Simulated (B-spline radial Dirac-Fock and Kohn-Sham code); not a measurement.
## Subshell photoionisation cross sections of Bh against photon energy

System: neutral bohrium, 1s2 2s2 2p6 3s2 3p6 3d10 4s2 4p6 4d10 4f14 5s2 5p6 5d10 5f14 6s2 6p6 6d5 7s2 (predicted ground configuration).

Method: the independent-particle Dirac-Slater model, thresholds from Dirac-Fock. Computed with a radial atomic solver. Values are in kb per electron; a dash marks an energy below the computed threshold.

| hν (eV) | 2p1/2 | 4s | 4p3/2 | 5p3/2 | 6s |
| --- | --- | --- | --- | --- | --- |
| 231 | – | – | – | – | 26.9 |
| 262 | – | – | – | – | 21.2 |
| 298 | – | – | – | – | 16.9 |
| 304 | – | – | – | – | 16.3 |
| 369 | – | – | – | – | 11.9 |
| 372 | – | – | – | – | 11.7 |
| 537 | – | – | – | 42.3 | 6.73 |
| 887 | – | – | – | 23.8 | 3.28 |
| 907 | – | – | – | 23.2 | 3.18 |
| 1160 | – | – | – | 17.0 | 2.23 |
| 1340 | – | – | – | 13.9 | 1.81 |
| 1790 | – | – | 27.1 | 9.15 | 1.17 |
| 1940 | – | – | 24.3 | 8.11 | 1.04 |
| 2280 | – | – | 19.7 | 6.29 | 0.810 |
| 2300 | – | – | 19.4 | 6.20 | 0.799 |
| 2840 | – | 6.03 | 14.5 | 4.35 | 0.576 |
| 5130 | – | 2.79 | 5.46 | 1.53 | 0.223 |
| 7950 | – | 1.45 | 2.40 | 0.654 | 0.106 |
| 8710 | – | 1.25 | 2.00 | 0.543 | 0.0904 |
| 10800 | – | 0.875 | 1.27 | 0.346 | 0.0622 |
| 71700 | 0.439 | 0.0224 | 0.0112 | 0.00306 | 0.00147 |
| 73400 | 0.414 | 0.0212 | 0.0105 | 0.00286 | 0.00140 |

At 73400 eV the multipoles beyond E1 give 14.7 % of 2p1/2, 2.1 % of 4s, 21.3 % of 4p3/2, 21.3 % of 5p3/2, 2.2 % of 6s.

Run: 3.5 s of CPU time on 1 thread of Intel(R) Xeon(R) 6975P-C (shared host), peak memory 0.48 GiB.
